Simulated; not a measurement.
Two structures of C₂H₁₀SSi, singlet, reached by relaxing down either side of one saddle point (PBE0-D4/def2-TZVP). Energies are electronic, without zero-point energy. Program: an electronic-structure code. Basis: def2-TZVPP and def2-QZVPP. Cores are frozen in the correlated methods. Extrapolation: Hartree–Fock as exp(−7.88 √X), correlation as X^−2.97. First:

| atom | x (Å) | y (Å) | z (Å) |
| --- | --- | --- | --- |
| Si1 | -0.0429 | -0.2339 | -0.2297 |
| S2 | 2.0783 | 0.1062 | -0.1131 |
| C3 | -0.6193 | -0.2876 | -2.0039 |
| C4 | -0.8185 | 1.1719 | 0.7182 |
| H5 | -0.3580 | -1.5352 | 0.4228 |
| H6 | 1.4410 | -0.7739 | 2.8484 |
| H7 | 1.0781 | -0.9107 | 3.4876 |
| H8 | 2.4139 | -1.0249 | -0.7554 |
| H9 | -1.6989 | -0.4589 | -2.0489 |
| H10 | -0.3964 | 0.6538 | -2.5112 |
| H11 | -0.1278 | -1.0937 | -2.5533 |
| H12 | -0.5561 | 2.1338 | 0.2710 |
| H13 | -1.9076 | 1.0792 | 0.7093 |
| H14 | -0.4856 | 1.1739 | 1.7580 |

Second:

Si1  (-0.802, -0.604, 0.501)
S2  (2.969, 0.892, 0.015)
C3  (-0.513, -0.884, -1.325)
C4  (-1.043, 1.209, 0.890)
H5  (-1.992, -1.382, 0.951)
H6  (2.334, -0.008, 0.784)
H7  (0.367, -1.127, 1.274)
H8  (3.323, -0.042, -0.880)
H9  (-1.376, -0.551, -1.908)
H10  (0.361, -0.320, -1.661)
H11  (-0.347, -1.941, -1.544)
H12  (-0.174, 1.788, 0.569)
H13  (-1.921, 1.601, 0.371)
H14  (-1.186, 1.369, 1.961)
(Å)

Task: Which bonds change from the first to the second?

Result: C₂H₈SSi (C[SiH](C)S) + H₂ → C₂H₈Si (C[SiH2]C) + H₂S; bonds formed: Si1–H7, S2–H6; bonds broken: Si1–S2, H6–H7.

Task: Give the saddle point's structure and its height above each. (To be estimated.)

Result: By the calculation: 242.1 kJ/mol above the first and 200.8 kJ/mol above the second (CCSD(T) at an estimated basis limit (MP2 extrapolated from triple and quadruple zeta, plus CCSD(T) − MP2 in triple zeta)).
| atom | x (Å) | y (Å) | z (Å) |
| --- | --- | --- | --- |
| Si1 | -0.3164 | -0.2869 | 0.2797 |
| S2 | 2.0819 | 0.6283 | 0.1332 |
| C3 | -0.2772 | -0.7972 | -1.5111 |
| C4 | -0.8504 | 1.3918 | 0.8718 |
| H5 | -1.3561 | -1.2208 | 0.8498 |
| H6 | 1.2565 | -0.6196 | 1.1520 |
| H7 | 0.6029 | -1.1720 | 1.4691 |
| H8 | 2.5488 | -0.3480 | -0.6615 |
| H9 | -1.2932 | -1.0442 | -1.8341 |
| H10 | 0.1471 | -0.0181 | -2.1434 |
| H11 | 0.3300 | -1.6991 | -1.6260 |
| H12 | -0.4942 | 2.1770 | 0.2046 |
| H13 | -1.9401 | 1.4249 | 0.9487 |
| H14 | -0.4395 | 1.5838 | 1.8672 |

No T1 diagnostic of these runs exceeds 0.012.

For scale, one of the runs: CCSD(T)/def2-TZVPP, 286 basis functions, launched by `dft run in.yaml --threads 8 --pin off --events-out ev --progress --plain --max-ram 19148MiB`. The run took 64 s on 8 CPU threads of an Intel Xeon Platinum 8488C (shared host), with 8.2 GiB of host memory at its peak.
